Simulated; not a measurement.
No12+, configuration [Rn] 5f4. All-electron calculation, non-relativistic Kohn-Sham, LB94 model potential, spin-polarised, spherical densities, point nucleus; open shells are filled with parallel spins first (spin-orbit coupling, left out, can overturn this in heavy ions); relativity is left out, which matters for an element this heavy. Program: a radial shooting solver on a logarithmic mesh with Libxc functionals.

Normalised radial functions P(r) = r R(r), r in bohr:

r,5d up
0.001802,0.0001
0.002422,0.0003
0.00323,0.0006
0.004309,0.0013
0.005747,0.0030
0.007665,0.0068
0.01022,0.0147
0.01363,0.0311
0.01819,0.0632
0.02426,0.1222
0.03235,0.2204
0.04315,0.3613
0.05801,0.5212
0.07737,0.6014
0.1032,0.4647
0.1376,0.0215
0.1836,-0.5696
0.2448,-0.8367
0.3266,-0.3619
0.4356,0.6469
0.5809,1.3743
0.7748,1.2871
1.042,0.6759
1.389,0.2052
1.853,0.0324
2.472,0.0022
3.297,0.0000
4.397,0.0000

5d up: eigenvalue -404.79 eV, 2 radial nodes at r = 0.139, 0.365 bohr, <r> = 0.688 bohr, 90 % of the charge inside 0.984 bohr.

Run time: the run behind this needed 0.26 s of wall time on one thread (processor not recorded).
